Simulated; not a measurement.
Relaxation path of SbF5 (intended: SMILES [F][Sb]([F])([F])([F])[F]) (positions of Sb1 and F2 exchanged). Method: B3LYP (VWN5)/def2-TZVP with def2 ECPs, restricted.

```xyz
6

Sb     1.2717    -0.7726     1.1694
F     -0.0006     0.0006     0.0026
F     -1.2782     0.7800    -1.1565
F      0.2571     1.6885     0.8471
F      1.0718    -0.4779    -1.4951
F     -1.3219    -1.2186     0.6326
```
Charge 0, spin multiplicity 1.

Energy above the end point at the optimiser's evaluations (trial steps that it rejected included):

```
evaluation | kcal/mol
        1 | ############################## 302.71
        3 | ################### 188.29
        5 | ########### 113.56
        6 | ####### 69.94
        8 | ## 21.40
       10 |  4.58
       12 |  0.74
       14 |  0.47
       15 |  0.31
       17 |  0.20
       19 |  0.14
       21 |  0.08
       22 |  0.06
       24 |  0.02
       26 |  0.01
       28 |  0.01
       30 |  0.00
       31 |  0.00
       33 |  0.00
       35 |  0.00
```

Distances along the way (Å):

| evaluation | F2–F4 | Sb1–F2 | Sb1–F3 | F2–F3 |
|---|---|---|---|---|
| 1 | 1.90 | 1.89 | 3.78 | 1.89 |
| 7 | 2.02 | 2.17 | 3.46 | 1.44 |
| 14 | 2.92 | 3.78 | 4.66 | 1.41 |
| 21 | 2.74 | 4.07 | 5.33 | 1.40 |
| 28 | 2.71 | 4.34 | 5.70 | 1.40 |
| 35 | 2.71 | 4.42 | 5.79 | 1.40 |

Outcome: it ends as a complex of F3Sb + F2 (closest contact F2···F4 2.7 Å), SMILES FF.[F][Sb]([F])[F]; very flat minimum (lowest mode 9i cm⁻¹; its symmetry is not resolved) (Cs). Distances between the pieces and their soft modes are only loosely converged. Another start of this set ends 91.1 kcal/mol lower at this level (the intended structure, SMILES [F][Sb]([F])([F])([F])[F]; D3h).
